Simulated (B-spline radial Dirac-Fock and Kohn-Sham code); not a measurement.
# Subshell cross sections of P⁷⁺, photon energy 4000 eV

System: phosphorus as P⁷⁺, configuration [He] 2s2 2p4.

These are calculated numbers from a B-spline atomic structure program; the model is independent-particle photoionisation in a Dirac-Hartree-Slater potential with a Latter tail, all multipoles, thresholds from Dirac-Fock ΔSCF. The asymmetry parameter β is from the dipole term alone. Kinetic energies are from the vacuum level. Open shells are spread statistically over j, without multiplet splitting.

The last column is dσ/dΩ = σ/(4π) · [1 − (β/2) P₂(cos θ)] at θ = 90° from the beam of unpolarised light.

```
subshell  electrons  binding (eV)  kinetic (eV)  σ (kb)     β  dσ/dΩ (kb/sr)
      1s          2        2363.2        1636.8    25.4  2.00           3.04
      2s          2         361.4        3638.6    1.70  2.00          0.203
   2p1/2       1.33         315.0        3685.0   0.157  0.64         0.0145
   2p3/2       2.67         313.9        3686.1   0.305  0.63         0.0281
```

Branching ratios of the spin-orbit partners (statistical value in brackets): 2p 1.94 (2.00).

Run: 0.75 s of CPU time on 1 thread of Neoverse-V1 (shared host), peak memory 0.31 GiB.
